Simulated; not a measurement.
Start from `COC(N)(F)F` and change one atom or group to get `NC(F)(F)N[SiH3]`.

PBE0-D4/def2-TZVP geometries, multiplicity 1. Each molecule was computed in one conformer, which needn't be the lowest.

```tsv
property	`COC(N)(F)F`
LUMO energy (B3LYP/def2-TZVPP) / eV	0.80
LUMO energy (ωB97M-V/def2-TZVPP) / eV	2.55
HOMO energy (B3LYP/def2-TZVPP) / eV	-8.10
LUMO energy (PBE/def2-TZVPP) / eV	0.35
HOMO energy (ωB97M-V/def2-TZVPP) / eV	-10.83
size of the dipole moment (B3LYP/def2-TZVPP) / D	2.24
```

What does the change do to each property? (Estimate.)

The calculation gave: 
```tsv
property	`NC(F)(F)N[SiH3]`	shift
LUMO energy (B3LYP/def2-TZVPP) / eV	0.13	-0.67
LUMO energy (ωB97M-V/def2-TZVPP) / eV	1.93	-0.62
HOMO energy (B3LYP/def2-TZVPP) / eV	-7.72	0.38
LUMO energy (PBE/def2-TZVPP) / eV	-0.43	-0.78
HOMO energy (ωB97M-V/def2-TZVPP) / eV	-10.29	0.54
size of the dipole moment (B3LYP/def2-TZVPP) / D	1.39	-0.85
```

With PBE0 the HOMO rises by 0.43 eV and the LUMO falls by 0.79 eV, so the gap narrows by about 1.22 eV. PBE moves the HOMO by 0.27 eV and ωB97M-V by 0.54 eV. Dipoles are sizes alone; their direction can turn.

B3LYP here is the variant with VWN-RPA as its local correlation; programs differ in this.

Positive LUMOs are unbound, so they and the gaps depend on the basis.

Wall-clock times of runs on species here (11 to 12 atoms): PBE0-D4/def2-TZVPP single point (2 runs), 2.9 to 9.6 s each; wB97M-V/def2-TZVPP single point (2 runs), 9.5 to 24 s each; PBE0-D4/def2-TZVP relaxation (2 runs), 26 to 92 s each. They ran on 4 threads of Intel Xeon Platinum 8259CL or Intel Xeon at 2.5 GHz. The hosts were shared with other jobs. The program was a development build.
